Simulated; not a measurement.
Reactions of `C[SiH2]B(F)F`.

Gas-phase electronic energies from the program, PBE0-D4/def2-TZVP geometries. CBS: MP2 limit from def2 TZ/QZ plus the TZ coupled-cluster correction, frozen cores. This one scheme is used for every species. DFT in def2-TZVPP. Triplets are unrestricted, without spin–orbit coupling. For Se outer-core shells are correlated without core-valence functions, which leaves a few kJ/mol of doubt a bond. Scalar relativity is left out up to krypton. One conformer a species, not always the lowest.

| reaction | HF/CBS(def2) (kJ/mol) | CCSD/CBS(def2) (kJ/mol) | ωB97X-V (kJ/mol) | B2PLYP (kJ/mol) |
| --- | --- | --- | --- | --- |
| `C[SiH2]B(F)F` + H₂O → `C[SiH2]O` + `FBF` | -140 | -117 | -113 | -122 |
| `C[SiH2]B(F)F` + H₂Se → `FB(F)[SeH]` + `C[SiH3]` | -78 | -75 | -72 | -77 |
| `C[SiH2]B(F)F` → `FB(F)C[SiH3]` | -50 | -44 | -41 | -42 |
| `C[SiH2]B(F)F` → `[CH2]` (triplet) + `FB(F)[SiH3]` | 326 | 465 | 486 | 466 |
| `C[SiH2]B(F)F` + HCl → `C[SiH2]B(F)Cl` + H–F | 80 | 61 | 64 | 66 |
| `C[SiH2]B(F)F` + CH₃OH → `COB(F)F` + `C[SiH3]` | -178 | -157 | -153 | -160 |

(1) Give the CCSD(T)/CBS values in the same order. (Estimate.)

Largest T1 diagnostic: 0.014, for `FB(F)[SiH3]`.

Answers

(1) The program gave: -114, -75, -43, 476, 57, -154 kJ/mol.

Wall times of runs on species here (2 to 10 atoms): PBE0-D4/def2-TZVPP single point (15 runs), 0.15 to 2.8 s each; PBE0-D4/def2-TZVP vibrational analysis (12 runs), 0.8 s to 2.1 min each. They ran on 2 to 4 threads of various AMD EPYC and Arm Neoverse processors (where recorded). Some hosts were shared, and the program was a development build.
